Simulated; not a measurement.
Reaction (formal exchange of groups at the In–C bond): `[CH3][InH][CH2]F` + `F/C=C/C(F)(F)F` → `[CH3][InH]/[CH]=C\F` + `FCC(F)(F)F`

Gas-phase electronic energies from the program, PBE0-D4/def2-TZVP geometries. CCSD(T)/CBS is the MP2 limit (def2-TZVPP, def2-QZVPP) plus CCSD(T) − MP2 in def2-TZVPP, frozen cores. Double bonds are as drawn, so ΔE can hold a change between cis and trans. Functionals use def2-TZVPP. B3LYP here is the variant with VWN-RPA as its local correlation; programs differ in this. def2 core potentials past Kr. For In outer-core shells are correlated without core-valence functions, which leaves a few kJ/mol of doubt a bond. One conformer a species, not always the lowest.

`[CH3][InH][CH2]F`:

Cartesian coordinates in Å:
```
C 0.975 -0.821 1.390
In 0.360 -0.439 -0.634
C -1.177 1.068 -1.009
F -1.612 1.647 0.183
H 0.808 -1.870 1.641
H 2.043 -0.620 1.500
H 0.420 -0.193 2.085
H 1.033 -1.276 -1.995
H -2.049 0.633 -1.508
H -0.801 1.870 -1.653
```

`F/C=C/C(F)(F)F`:

Cartesian coordinates in Å:
```
F 1.650 -1.509 1.265
C 0.967 -0.457 0.838
C 0.038 -0.569 -0.092
C -0.729 0.608 -0.572
F -0.562 0.793 -1.890
F -0.369 1.744 0.038
F -2.045 0.447 -0.370
H 1.255 0.465 1.327
H -0.204 -1.522 -0.544
```

`[CH3][InH]/[CH]=C\F`:

Cartesian coordinates in Å:
```
C -0.591 1.441 -1.360
In -0.228 -0.641 -0.992
C 0.443 -1.335 0.922
C 0.667 -0.551 1.960
F 0.492 0.782 1.914
H -0.409 2.027 -0.461
H -1.623 1.588 -1.686
H 0.062 1.796 -2.160
H -0.447 -1.870 -2.192
H 0.627 -2.389 1.108
H 1.006 -0.849 2.949
```

`FCC(F)(F)F`:

Z-matrix (Å, degrees):
```
C
C 1 1.514
F 1 1.364 2 109.8
H 1 1.092 2 108.6 3 120.0
H 1 1.092 2 108.6 3 -120.0
F 2 1.339 1 108.9 3 -180.0
F 2 1.332 1 111.9 3 60.6
F 2 1.332 1 111.9 3 -60.5
```

```tsv
level	ΔE (kcal/mol)	difference from CCSD(T)/CBS
B3LYP-D4	-8.4	2.0
ωB97X-V	-9.5	0.9
B2PLYP	-9.5	0.9
HF/def2-TZVPP	-11.7	-1.3
SCS-MP2/def2-TZVPP	-11.0	-0.6
CCSD/def2-TZVPP	-10.6	-0.2
CCSD(T)/def2-TZVPP	-10.6	-0.2
HF/def2-QZVPP	-11.6	-1.2
MP2/def2-QZVPP	-11.2	-0.8
SCS-MP2/def2-QZVPP	-10.8	-0.4
CCSD(T)/CBS	-10.4	0
```

Largest T1 diagnostic among the species: 0.013.

From PBE to PBE0 (25 % exact exchange), in def2-TZVPP and without D4, ΔE moves by −1.4 kcal/mol.

CCSD(T)/CBS has its own doubt, a few kJ/mol and more with outer-core shells, so smaller differences from it don't rank the levels.

Wall times of runs on species here (8 to 11 atoms): PBE0-D4/def2-TZVPP single point (4 runs), 1.9 to 5.5 s each on 2 to 4 threads; wB97X-V/def2-TZVPP single point (4 runs), 5 to 11 s each on 2 to 4 threads; PBE0-D4/def2-TZVP relaxation (4 runs), 7.5 s to 2.5 min each on 2 to 4 threads, plus one NVIDIA H100 GPU for one of the runs; CCSD(T)/def2-TZVPP single point (4 runs), 4.6 s to 5.1 min each on 2 to 4 threads, plus one NVIDIA H100 GPU for one of the runs. The processor was Arm Neoverse V1 (where recorded). Some hosts and some GPUs were shared with other jobs. The program was a development build.
